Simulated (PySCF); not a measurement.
Two-component Hartree-Fock for Bh(79+) (bohrium, charge +79)

Start: [Ar] 3d10. Calculated with PySCF 2.14 in an even-tempered Gaussian basis (17 s from 11 bohr⁻², ratio 2.6; 15 p from 15 bohr⁻², ratio 2.6; 10 d from 15 bohr⁻², ratio 2.6; 5 f from 15 bohr⁻², ratio 2.8): generalised Hartree-Fock with the X2C-1e Hamiltonian and a Gaussian nucleus; spin-orbit coupling (SO) screened by Boettger's factors.

```tsv
spinor shell	electrons	ε, screened SO (eV)	weight of nominal j (screened SO)	rms radius, screened SO (bohr)
1s1/2	2	-175871.8	1.000	0.0118
2s1/2	2	-39794.1	1.000	0.0482
2p1/2	2	-38790.8	1.000	0.0396
2p3/2	4	-30375.8	1.000	0.0513
3s1/2	2	-14543.2	1.000	0.122
3p1/2	2	-14098.7	1.000	0.115
3p3/2	4	-11971.2	1.000	0.136
3d3/2	4	-11339.0	1.000	0.116
3d5/2	6	-10945.9	1.000	0.121
```

```csv
quantity,screened SO
E (hartree),-35283.00892
M_J,0
⟨J²⟩,0.000
⟨L²⟩,0.364
⟨S²⟩,0.364
```

Breit and QED terms are absent; they matter most for the inner s and p1/2 levels.

Densities and radii are taken from the X2C orbitals without a picture-change correction, which distorts them close to the nucleus.

The PySCF run behind this took 23 s (wall time) on one thread of AMD EPYC 7R43. The host was shared with other jobs. Work shared with other runs, such as the integrals, isn't counted.
